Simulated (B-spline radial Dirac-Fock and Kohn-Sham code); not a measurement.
# Auger decay of the N1 hole in Th⁴⁺

System: the Th⁴⁺ ion, [Xe] 4f14 5d10 6s2 6p6, inside a Watson sphere of charge -4 and radius 2.4 Å (a model of the Madelung potential; inside it an electron's potential energy is raised by 24.0 eV).

Model: one-electron (LDA, Dirac) transition rates at Dirac-Fock energies. Program: a radial atomic solver. Kinetic energies are configuration averages from the vacuum level; the two-hole energies are estimated from single-hole states.

```
transition  kinetic energy (eV)  width (meV)  share (%)
   N1-N3O1                16.34          820        5.8
   N1-N2O4                21.45         1260        9.0
   N1-N2O5                28.54         2000       14.2
   N1-N3O2                79.60         1030        7.3
   N1-N2P3                110.7          247        1.8
   N1-N3O3                128.2          956        6.8
   N1-N3O4                225.1          844        6.0
   N1-N3O5                232.6         1060        7.5
   N1-N4O1                271.0          325        2.3
   N1-N5O1                308.7          454        3.2
   N1-N6N7                594.4          318        2.3
   N1-N7N7                604.7          277        2.0
   N1-N6O1                645.1          382        2.7
   N1-N7O1                654.4          495        3.5
   N1-N6O3                756.8          233        1.7
   N1-N7O3                766.1          243        1.7
```

Coster-Kronig rates are the weakest part of this model and often come out 1.5 to 2.5 times too large. The listed channels hold 78 % of the non-radiative rate. Summed by principal shells, of 14.0 eV in all: NNO 78.4 %, NNP 10.8 %, NNN 8.1 %, NOO 2.2 %, NOP 0.5 %.

Values without a named source are computed, but for edge energies of neutral atoms, which are taken from tables.
